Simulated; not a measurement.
Species: the polonium ion Po11+. Configuration: [Xe] 4f14 5d5.

Method: non-relativistic Kohn-Sham, TPSS, spin-polarised, spherical densities, point nucleus; open shells are filled with parallel spins first (spin-orbit coupling, left out, can overturn this in heavy ions); meta-GGA in the generalised Kohn-Sham scheme; relativity is left out, which matters for an element this heavy; computed with a radial shooting solver on a logarithmic mesh with Libxc functionals.

Energy parts (eV):
| part | energy |
|---|---|
| total | -561774.13 |
| kinetic | 561658.11 |
| electron-nucleus | -1322453.57 |
| Hartree | 209091.65 |
| exchange-correlation | -10070.32 |

Orbitals (lengths in bohr, moments of r in powers of bohr; r(max) is where P^2 peaks):
[
 {"orbital": "1s up", "occ.": "1", "eigenvalue (eV)": "-83312.22", "r(max)": "0.01196"},
 {"orbital": "1s down", "occ.": "1", "eigenvalue (eV)": "-83312.24", "r(max)": "0.01196"},
 {"orbital": "2s up", "occ.": "1", "eigenvalue (eV)": "-14277.28", "r(max)": "0.06485"},
 {"orbital": "2s down", "occ.": "1", "eigenvalue (eV)": "-14276.40", "r(max)": "0.06485"},
 {"orbital": "2p up", "occ.": "3", "eigenvalue (eV)": "-13765.51", "r(max)": "0.05027"},
 {"orbital": "2p down", "occ.": "3", "eigenvalue (eV)": "-13764.86", "r(max)": "0.05027"},
 {"orbital": "3s up", "occ.": "1", "eigenvalue (eV)": "-3585.461", "r(max)": "0.1763"},
 {"orbital": "3s down", "occ.": "1", "eigenvalue (eV)": "-3585.190", "r(max)": "0.1763"},
 {"orbital": "3p up", "occ.": "3", "eigenvalue (eV)": "-3341.224", "r(max)": "0.1656"},
 {"orbital": "3p down", "occ.": "3", "eigenvalue (eV)": "-3340.915", "r(max)": "0.1656"},
 {"orbital": "3d up", "occ.": "5", "eigenvalue (eV)": "-2887.225", "r(max)": "0.1298"},
 {"orbital": "3d down", "occ.": "5", "eigenvalue (eV)": "-2886.597", "r(max)": "0.1298"},
 {"orbital": "4s up", "occ.": "1", "eigenvalue (eV)": "-960.4362", "r(max)": "0.3896"},
 {"orbital": "4s down", "occ.": "1", "eigenvalue (eV)": "-959.9636", "r(max)": "0.3897"},
 {"orbital": "4p up", "occ.": "3", "eigenvalue (eV)": "-851.8249", "r(max)": "0.3876"},
 {"orbital": "4p down", "occ.": "3", "eigenvalue (eV)": "-851.2585", "r(max)": "0.3878"},
 {"orbital": "4d up", "occ.": "5", "eigenvalue (eV)": "-651.4736", "r(max)": "0.3776"},
 {"orbital": "4d down", "occ.": "5", "eigenvalue (eV)": "-650.6679", "r(max)": "0.3778"},
 {"orbital": "4f up", "occ.": "7", "eigenvalue (eV)": "-378.8830", "r(max)": "0.3299"},
 {"orbital": "4f down", "occ.": "7", "eigenvalue (eV)": "-377.8361", "r(max)": "0.3299"},
 {"orbital": "5s up", "occ.": "1", "eigenvalue (eV)": "-312.9789", "r(max)": "0.8281"},
 {"orbital": "5s down", "occ.": "1", "eigenvalue (eV)": "-307.2874", "r(max)": "0.8239"},
 {"orbital": "5p up", "occ.": "3", "eigenvalue (eV)": "-273.5641", "r(max)": "0.8604"},
 {"orbital": "5p down", "occ.": "3", "eigenvalue (eV)": "-267.6705", "r(max)": "0.8563"},
 {"orbital": "5d up", "occ.": "5", "eigenvalue (eV)": "-205.6138", "r(max)": "0.9406"},
 {"orbital": "5d down", "occ.": "0", "eigenvalue (eV)": "-199.6735", "r(max)": "0.9401"}
]

The highest occupied level is 5d up at -205.61 eV. The density falls to 0.001 e/bohr^3 at r = 2.27 bohr. Summed over all electrons, <r^2> = 20.24 bohr^2, which gives a Langevin (diamagnetic) susceptibility term of -16 x 10^-6 cm^3/mol.

Time and hardware: the run behind this took 0.19 s of wall time on one thread (processor not recorded).
